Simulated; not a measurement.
The numbers below are computed, except where a source is named.
Bk, configuration [Rn] 5f9 7s2. Level of theory: Dirac Kohn-Sham, LDA (Slater exchange, Perdew-Wang correlation), spin-unpolarised, spherical densities, finite nucleus; open shells fill j = l - 1/2 first; Fermi nuclear charge, rms radius 5.82 fm (estimated from 0.836 A^(1/3) + 0.57 fm) (a radial shooting solver on a logarithmic mesh with Libxc functionals).

Radial electron density D(r) = 4 pi r^2 rho(r):

r (bohr),D(r) (e/bohr)
0.0009797,29.86
0.00136,44.31
0.001873,63.24
0.002579,86.81
0.003552,113.1
0.004892,137.6
0.006791,153.3
0.009352,153.4
0.01288,141.5
0.01774,135.5
0.02442,154.5
0.03363,185.1
0.04669,182.5
0.0643,155.8
0.08855,172.1
0.1219,181.5
0.1679,128.2
0.2331,131.0
0.321,121.1
0.4421,60.25
0.6088,46.32
0.8384,33.72
1.164,18.54
1.603,9.855
2.207,3.736
3.04,1.320
4.186,0.6044
5.811,0.1889
8.003,0.02598
11.02,0.001168

D(r) has 4 maxima, at r = 0.00797, 0.0388, 0.109, 0.267 bohr, and minima at 0.0168, 0.0685, 0.192 bohr, inside which lie 2.10, 10.83, 30.25 electrons.

The run behind this took 0.22 s (wall time) on one thread (processor not recorded).
